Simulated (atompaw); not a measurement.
Plane-wave convergence, PAW (atompaw) potential for Cm

Cm, PAW, made with atompaw 4.2.0.5 (LDA (PW92), scalar-relativistic). Core [Xe] 4f14 5d10, reference 5f7 6s2 6p6 6d1 7s2 7p0. Waves: 6s (bound): rc 2.35 bohr; 7s (bound): rc 2.00 bohr; 6p (bound): rc 2.70 bohr; 7p (bound, empty): rc 3.00 bohr; 6d (bound): rc 3.00 bohr; 6d channel at 0.6 Ry: rc 2.70 bohr; 5f (bound): rc 1.70 bohr; 5f channel at 4.55 Ry: rc 1.70 bohr. Local part: troulliermartins scheme with l = 4 at 0.5 Ry, radius 2.45 bohr. Core correction: smooth core density matched at 2.05 bohr. Augmentation charge: sinc compensation charge, radius 2.50 bohr; PAW radius 3.00 bohr; waves and projectors: custom polynom vanderbiltortho.

The pseudo-atom Hamiltonian at the reference potential is diagonalised in spherical Bessel functions j_l(qr) that vanish at 20 bohr, with q² up to the cutoff. All-electron valence levels (Ry): 6s -4.1367, 7s -0.3458, 6p -1.9186, 7p -0.0868, 6d -0.1600, 5f -0.5088.

Task: How do the lowest levels (Ry) of each channel move with the cutoff, and are there ghosts?

Result:

```json
{"cutoff (Ry)": "8", "s #1": "-4.1300", "s #2": "-0.3429", "s #3": "-0.0001", "s #4": "0.1096", "p #1": "-1.9057", "p #2": "-0.0866", "d #1": "-0.1584", "f #1": "0.0987", "Σ f·Δε (mRy)": "4350.5"}
{"cutoff (Ry)": "15", "s #1": "-4.1402", "s #2": "-1.7492", "s #3": "-0.3444", "s #4": "-0.0002", "p #1": "-1.9180", "p #2": "-0.0868", "d #1": "-0.1598", "f #1": "0.0987", "Σ f·Δε (mRy)": "4265.1"}
{"cutoff (Ry)": "21", "s #1": "-17.9201", "s #2": "-4.1366", "s #3": "-0.3457", "s #4": "-0.0006", "p #1": "-1.9185", "p #2": "-0.0868", "d #1": "-0.1600", "f #1": "0.0983", "Σ f·Δε (mRy)": "4249.9"}
{"cutoff (Ry)": "35", "s #1": "-19.8108", "s #2": "-4.1367", "s #3": "-0.3458", "s #4": "-0.0006", "p #1": "-1.9186", "p #2": "-0.0868", "d #1": "-0.1600", "f #1": "-0.4930", "Σ f·Δε (mRy)": "110.3"}
{"cutoff (Ry)": "50", "s #1": "-20.1747", "s #2": "-4.1367", "s #3": "-0.3458", "s #4": "-0.0006", "p #1": "-1.9186", "p #2": "-0.0868", "d #1": "-0.1600", "f #1": "-0.5043", "Σ f·Δε (mRy)": "31.6"}
{"cutoff (Ry)": "70", "s #1": "-20.1772", "s #2": "-4.1367", "s #3": "-0.3458", "s #4": "-0.0006", "p #1": "-1.9186", "p #2": "-0.0868", "d #1": "-0.1600", "f #1": "-0.5082", "Σ f·Δε (mRy)": "4.1"}
{"cutoff (Ry)": "90", "s #1": "-20.1787", "s #2": "-4.1367", "s #3": "-0.3458", "s #4": "-0.0006", "p #1": "-1.9186", "p #2": "-0.0868", "d #1": "-0.1600", "f #1": "-0.5085", "Σ f·Δε (mRy)": "2.2"}
{"cutoff (Ry)": "120", "s #1": "-20.1791", "s #2": "-4.1367", "s #3": "-0.3458", "s #4": "-0.0006", "p #1": "-1.9186", "p #2": "-0.0868", "d #1": "-0.1600", "f #1": "-0.5087", "Σ f·Δε (mRy)": "0.3"}
{"cutoff (Ry)": "400", "s #1": "-20.1791", "s #2": "-4.1367", "s #3": "-0.3458", "s #4": "-0.0006", "p #1": "-1.9186", "p #2": "-0.0868", "d #1": "-0.1600", "f #1": "-0.5088", "Σ f·Δε (mRy)": "0.0"}
```

Result: ghost state, extra bound levels that the all-electron valence spectrum of the same l lacks: s at -274.6 eV (a true bound ghost makes a file unfit for plane-wave use); 10 mRy is reached at 70 Ry and 1 mRy at 100 Ry.

Run time: the atompaw run behind this took 16 s on one thread (processor not recorded).
